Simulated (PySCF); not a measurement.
Screening by computed properties: pick the candidate that meets the target.

Each SMILES stands for a single optimised conformer of the isolated species, non-relativistic unless stated; the electronic structure was computed with PySCF and density fitting.

The conformers computed, where there is a choice (atom-mapped SMILES and torsion angles):
- `[CH3:1][O:2][C:3](=[O:4])[c:5]1[cH:6][n:7][nH:8][n:9]1`: C1–O2–C3–O4 0°, O2–C3–C5–C6 180°
- `[CH3:1][CH2:2][CH2:3][S:4]([CH3:5])(=[O:6])=[O:7]`: C1–C2–C3–S4 73°, C2–C3–S4–C5 167°
- `[CH3:1][Si@@H:2]([OH:3])[SH:4]`: H–O3–Si2–C1 152°, H–S4–Si2–C1 56°
- `[O:1]=[C:2]([OH:3])[c:4]1[cH:5][cH:6][s:7][cH:8]1`: O1–C2–C4–C5 0°, H–O3–C2–O1 0°
- `[F:1][C:2]([F:3])([F:4])[c:5]1[cH:6][o:7][cH:8][p:9]1`: F1–C2–C5–C6 -59°

Question: Wanted: smallest rotational constant above 2 GHz (GFN2-xTB) and lowest singlet excitation above 5.4 eV (TDDFT CAM-B3LYP/def2-SVPD), at GFN2-xTB geometries. Which candidate meets both?
A. `CCCS(C)(=O)=O`
B. `C(c1n[nH]nc1)(=O)OC`
C. `O=C(O)c1ccsc1`
D. `C[Si@@H](O)S`

Answer: D. Computed values:
| species | smallest rotational constant | lowest singlet excitation |
| --- | --- | --- |
| C(c1n[nH]nc1)(=O)OC | 0.878 GHz | 5.45 eV |
| O=C(O)c1ccsc1 | 0.935 GHz | 5.33 eV |
| CCCS(C)(=O)=O | 1.490 GHz | 7.58 eV |
| C[Si@@H](O)S | 2.320 GHz | 5.90 eV |

Question: Wanted: dipole moment between 2.4 D and 4 D (CAM-B3LYP/def2-SVPD) and HOMO–LUMO gap below 8.7 eV (CAM-B3LYP/def2-SVPD), at GFN2-xTB geometries. Which candidate meets both?
A. `COC(=O)c1cn[nH]n1` (C4H5N3O2)
B. `C[Si@@H](O)S` (CH6OSSi)
C. `CSC` (C2H6S)
D. `p1cocc1C(F)(F)F` (C4H2F3OP)
E. `CCCS(C)(=O)=O` (C4H10O2S)

Answer: D. Computed values:
| species | dipole moment | HOMO–LUMO gap |
| --- | --- | --- |
| C[Si@@H](O)S (CH6OSSi) | 0.76 D | 9.29 eV |
| CSC (C2H6S) | 1.69 D | 9.00 eV |
| COC(=O)c1cn[nH]n1 (C4H5N3O2) | 2.00 D | 9.56 eV |
| p1cocc1C(F)(F)F (C4H2F3OP) | 2.78 D | 8.41 eV |
| CCCS(C)(=O)=O (C4H10O2S) | 4.60 D | 10.39 eV |

Question: Wanted: HOMO energy below -9.7 eV (CAM-B3LYP/def2-SVPD) and static isotropic polarisability above 70 au (CAM-B3LYP/def2-SVPD), at GFN2-xTB geometries. Which candidate meets both?
A. `C[Si@@H](O)S` (CH6OSSi)
B. `CSC` (C2H6S)
C. `n1[nH]nc(C(=O)OC)c1` (C4H5N3O2)
D. `CCCS(C)(=O)=O` (C4H10O2S)

Answer: C. Computed values:
| species | HOMO energy | static isotropic polarisability |
| --- | --- | --- |
| n1[nH]nc(C(=O)OC)c1 (C4H5N3O2) | -9.74 eV | 73.1 au |
| CCCS(C)(=O)=O (C4H10O2S) | -9.62 eV | 75.4 au |
| C[Si@@H](O)S (CH6OSSi) | -8.61 eV | 63.6 au |
| CSC (C2H6S) | -7.63 eV | 48.0 au |

Question: Wanted: lowest triplet excitation (Tamm–Dancoff) between 4 eV and 5.2 eV (TDA CAM-B3LYP/def2-SVPD) and electronic spatial extent ⟨r²⟩ about the centre of nuclear charge above 1000 bohr² (CAM-B3LYP/def2-SVPD), at GFN2-xTB geometries. Which candidate meets both?
A. `O=C(O)c1ccsc1` (C5H4O2S)
B. `CSC` (C2H6S)
C. `C[Si@@H](O)S` (CH6OSSi)
D. `CCCS(C)(=O)=O` (C4H10O2S)
E. `COC(=O)c1cn[nH]n1` (C4H5N3O2)

Answer: E. Computed values:
| species | lowest triplet excitation (Tamm–Dancoff) | electronic spatial extent ⟨r²⟩ about the centre of nuclear charge |
| --- | --- | --- |
| O=C(O)c1ccsc1 (C5H4O2S) | 3.67 eV | 1137 bohr² |
| COC(=O)c1cn[nH]n1 (C4H5N3O2) | 4.67 eV | 1244 bohr² |
| CSC (C2H6S) | 4.96 eV | 272 bohr² |
| C[Si@@H](O)S (CH6OSSi) | 5.54 eV | 564 bohr² |
| CCCS(C)(=O)=O (C4H10O2S) | 7.40 eV | 957 bohr² |

Cost: 6 timed runs behind this (TDDFT CAM-B3LYP/def2-SVPD; inputs of 9 to 17 atoms) needed 5.1 to 69 s of wall time each (median 36 s), on one thread of various Arm Neoverse processors (where recorded). Some hosts were shared with other jobs.
